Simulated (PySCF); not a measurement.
Someone meant to run HF/STO-3G run with PySCF on H7Ge3, doublet, geometry from GFN2-xTB.

Here is a job for PySCF.
```python
from pyscf import gto, scf

mol = gto.M(
    atom='''
Ge
Ge 1 2.451777
Ge 2 2.410211 1 117.387123
H  1 1.569373 2 101.547634 3 -48.626175
H  1 1.569393 4 94.024829 2 -102.645986
H  2 1.529289 3 107.124525 1 -127.211748
H  2 1.529225 6 99.172015 3 111.162975
H  3 1.506729 2 113.467787 7 -53.252060
H  3 1.502972 8 105.482010 2 124.572843
H  3 1.502998 9 105.056230 8 -111.205339
''',
    basis='sto-3g',
    spin=1,
    verbose=4,
)

mf = scf.RHF(mol)
mf.kernel()
mf.analyze()
```

It wrote (shortened):

```
PySCF version 2.14.0

[INPUT] verbose = 4
[INPUT] num. atoms = 10
[INPUT] num. electrons = 103
[INPUT] charge = 0
[INPUT] spin (= nelec alpha-beta = 2S) = 1
[INPUT] symmetry False subgroup None
[INPUT] Mole.unit = angstrom
[INPUT] Symbol           X                Y                Z      unit          X                Y                Z       unit  Magmom
[...]
nuclear repulsion = 722.255781215968
number of shells = 31
number of NR pGTOs = 183
number of NR cGTOs = 61
basis = sto-3g
ecp = {}

******** <class 'pyscf.scf.rohf.ROHF'> ********
method = ROHF
initial guess = minao
damping factor = 0
level_shift factor = 0
DIIS = <class 'pyscf.scf.diis.CDIIS'>
diis_start_cycle = 1
diis_space = 8
diis_damp = 0
SCF conv_tol = 1e-09
SCF conv_tol_grad = None
SCF max_cycles = 50
direct_scf = True
direct_scf_tol = 1e-13
num. doubly occ = 51  num. singly occ = 1
Set gradient conv threshold to 3.16228e-05
init E= -6150.73463799124
[...]
cycle= 1 E= -6159.17577945352  delta_E= -8.44  |g|= 0.651  |ddm|= 2.42
[...]
cycle= 2 E= -6159.35123122467  delta_E= -0.175  |g|= 0.0631  |ddm|= 0.94
[...]
cycle= 3 E= -6159.35415367972  delta_E= -0.00292  |g|= 0.0173  |ddm|= 0.121
[...]
cycle= 4 E= -6159.35438182534  delta_E= -0.000228  |g|= 0.0041  |ddm|= 0.0371
[...]
cycle= 5 E= -6159.35439638801  delta_E= -1.46e-05  |g|= 0.000715  |ddm|= 0.00993
[...]
cycle= 6 E= -6159.35439685889  delta_E= -4.71e-07  |g|= 0.000154  |ddm|= 0.00174
[...]
cycle= 7 E= -6159.35439688959  delta_E= -3.07e-08  |g|= 3.37e-05  |ddm|= 0.000407
[...]
cycle= 8 E= -6159.35439689145  delta_E= -1.86e-09  |g|= 8.2e-06  |ddm|= 9.83e-05
[...]
cycle= 9 E= -6159.35439689158  delta_E= -1.34e-10  |g|= 2.38e-06  |ddm|= 2.62e-05
[...]
Extra cycle  E= -6159.35439689161  delta_E= -2.64e-11  |g|= 1.09e-06  |ddm|= 6.64e-06
converged SCF energy = -6159.35439689161
**** SCF Summaries ****
Total Energy =                       -6159.354396891608303
Nuclear Repulsion Energy =             722.255781215967659
One-electron Energy =               -10093.505289848768371
Two-electron Energy =                 3211.895111741192977
Two-electron Coulomb Energy =         3450.512721480003620
DFT Exchange-Correlation Energy =     -238.617609738810643
HOMO-LUMO gap [eV] =                    11.530194568882242
**** MO energy ****
                Roothaan           | alpha              | beta
[...]
 ** Mulliken pop on meta-lowdin orthogonal AOs  **
 ** Mulliken pop  **
 ** Mulliken atomic charges  **
charge of    0Ge =      0.27141
charge of    1Ge =      0.22016
charge of    2Ge =      0.32677
charge of    3H =     -0.12103
charge of    4H =     -0.12107
charge of    5H =     -0.11865
charge of    6H =     -0.11871
charge of    7H =     -0.11029
charge of    8H =     -0.11430
charge of    9H =     -0.11427
Dipole moment(X, Y, Z, Debye): -1.11098,  0.00472, -1.15573
```

Diagnose this run.

A restricted method was typed for an open shell. The run ends without an error, but with the result of another method (restricted open-shell): -6159.35440 Eh against -6159.35488 Eh for the unrestricted (UHF) run that was meant (0.303 kcal/mol). ROHF is a valid Hartree–Fock treatment of a doublet, but its energy is not interchangeable with UHF's. Mend: to get UHF, ask for it by name.
```diff
-mf = scf.RHF(mol)
+mf = scf.UHF(mol)
 mf.kernel()
```
